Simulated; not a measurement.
The gadolinium ion Gd3+, 61 electrons, occupied as [Xe] 4f6 5d1 (not the ground configuration).

Method: scalar-relativistic Kohn-Sham, BLYP, spin-polarised, spherical densities, finite nucleus; open shells are filled with parallel spins first (spin-orbit coupling, left out, can overturn this in heavy ions); Fermi nuclear charge, rms radius 5.1569 fm; computed with a radial shooting solver on a logarithmic mesh with Libxc functionals.

Energy parts (eV):
total: -306659.57
kinetic: 329259.68
electron-nucleus: -746017.38
Hartree: 116861.78
exchange-correlation: -6763.66

Orbitals (lengths in bohr, moments of r in powers of bohr):
orbital,occ.,eigenvalue (eV),<r>,<r^4>
1s up,1,-50133.36,0.02191,1.141e-06
1s down,1,-50133.36,0.02191,1.141e-06
2s up,1,-8305.542,0.09329,0.0001815
2s down,1,-8305.444,0.09329,0.0001815
2p up,3,-7395.674,0.08236,0.0001356
2p down,3,-7395.601,0.08236,0.0001356
3s up,1,-1868.585,0.2445,0.007041
3s down,1,-1866.154,0.2443,0.007017
3p up,3,-1586.671,0.2431,0.007384
3p down,3,-1584.251,0.2429,0.007352
3d up,5,-1213.881,0.2213,0.005901
3d down,5,-1211.999,0.2210,0.005864
4s up,1,-404.9224,0.5519,0.1714
4s down,1,-399.2391,0.5521,0.1718
4p up,3,-311.7555,0.5836,0.2236
4p down,3,-306.1510,0.5840,0.2245
4d up,5,-182.7830,0.6322,0.3463
4d down,5,-177.2961,0.6335,0.3511
4f up,6,-42.4920,0.8009,1.552
4f down,0,-37.4799,0.8239,1.870
5s up,1,-79.6483,1.296,5.181
5s down,1,-76.6749,1.311,5.435
5p up,3,-55.8389,1.488,9.376
5p down,3,-53.4149,1.510,10.02
5d up,1,-27.0800,2.064,38.61
5d down,0,-25.6195,2.131,44.36

The highest occupied level is 5d up at -27.080 eV. The configuration is held as typed, so some empty levels lie below it. The spin density at the nucleus is -1.53 e/bohr^3 (1s 0.00, 2s -1.13, 3s -14.78, 4s 3.01, 5s 11.37). The density falls to 0.001 e/bohr^3 at r = 3.45 bohr. Spin moment in Bohr magnetons: 7. The electron density at the nucleus is 6.585e+05 e/bohr^3 (large components only). Summed over all electrons, <r^2> = 37.62 bohr^2, which gives a Langevin (diamagnetic) susceptibility term of -29.8 x 10^-6 cm^3/mol.

Cost: the run behind this took 0.26 s of wall time on one thread (processor not recorded).
